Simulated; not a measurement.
Np12+, 81 electrons, occupied as [Hg] 6p1.

Method: non-relativistic Kohn-Sham, PBE, spin-polarised, spherical densities, point nucleus; open shells are filled with parallel spins first (spin-orbit coupling, left out, can overturn this in heavy ions); relativity is left out, which matters for an element this heavy; computed with a radial shooting solver on a logarithmic mesh with Libxc functionals.

Energy parts (Ry):
total: -52599.2484
kinetic: 52589.5840
electron-nucleus: -123619.7327
Hartree: 19302.1930
exchange-correlation: -871.2928

Orbitals (lengths in bohr, moments of r in powers of bohr; r(90%) holds 90 % of the orbital's charge):
orbital,occ.,eigenvalue (Ry),r(90%)
1s up,1,-7565.294,0.0289
1s down,1,-7565.289,0.0289
2s up,1,-1326.578,0.104
2s down,1,-1326.576,0.104
2p up,3,-1284.359,0.0924
2p down,3,-1284.355,0.0924
3s up,1,-346.0327,0.246
3s down,1,-346.0299,0.246
3p up,3,-325.3523,0.238
3p down,3,-325.3488,0.238
3d up,5,-286.7196,0.214
3d down,5,-286.7162,0.214
4s up,1,-98.17168,0.512
4s down,1,-98.16650,0.512
4p up,3,-88.59334,0.517
4p down,3,-88.58775,0.517
4d up,5,-70.73279,0.523
4d down,5,-70.72702,0.523
4f up,7,-45.99059,0.525
4f down,7,-45.98489,0.525
5s up,1,-31.98205,1.03
5s down,1,-31.96718,1.03
5p up,3,-28.19427,1.07
5p down,3,-28.17801,1.07
5d up,5,-21.50217,1.19
5d down,5,-21.48011,1.19
6s up,1,-14.11585,1.94
6s down,1,-14.01119,1.94
5f up,0,-13.51864,1.49
5f down,0,-13.47410,1.48
6p up,1,-12.69966,2.06
6p down,0,-12.59330,2.06
7s up,0,-8.04575,3.20
7s down,0,-7.98092,3.20

The highest occupied level is 6p up at -172.79 eV. The configuration is held as typed, so some empty levels lie below it. The spin density at the nucleus is -0.9236 e/bohr^3 (1s -0.1933, 2s 0.0272, 3s 0.0478, 4s -0.0095, 5s -0.0804, 6s -0.7155). Virial ratio -V/T = 2.00018. For comparison, the ionisation energy in NIST's Atomic Spectra Database is 196 eV (theoretical). In exact Kohn-Sham theory the highest level is minus the ionisation energy; the functional's error, spin-orbit coupling or QED terms that a run lacks, the filling of open shells and the uncertainty of a tabulated value can all part the two. Spin moment in Bohr magnetons: 1. The density falls to 0.001 e/bohr^3 at r = 2.65 bohr. Summed over all electrons, <r^2> = 24.60 bohr^2, which gives a Langevin (diamagnetic) susceptibility term of -19.5 x 10^-6 cm^3/mol. The electron density at the nucleus is 5.809e+05 e/bohr^3.

Timing: the calculation behind this took 0.28 s (wall time) on one thread (processor not recorded).
